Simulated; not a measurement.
Species: Po4+. Configuration: [Hg]. Calculated with a radial shooting solver on a logarithmic mesh with Libxc functionals: Dirac Kohn-Sham, PW91, spin-unpolarised, spherical densities, finite nucleus; Fermi nuclear charge, rms radius 5.5628 fm.

Normalised radial functions P(r) = r R(r) (large component), r in bohr:

```
   r/bohr * 5d5/2 (the largest magnitude, 1.05, reaches the edge; | marks zero)
 0.001965                             *
   0.0031                             *
 0.004852                             *
 0.007595                             *
  0.01189                             *
  0.01861                             |*
  0.02912                             | *
  0.04558                             |   *
  0.07134                             |       *
   0.1117                             |        *
   0.1748                             |*
   0.2735                *            |
   0.4281                     *       |
   0.6701                             |               *
    1.049                             |                          *
    1.642                             |               *
    2.569                             |   *
    4.022                             *
    6.294                             *
```

5d5/2: eigenvalue -72.086 eV, 2 radial nodes at r = 0.179, 0.506 bohr, <r> = 1.17 bohr, 90 % of the charge inside 1.74 bohr.

The run behind this took 0.14 s on one thread (processor not recorded).
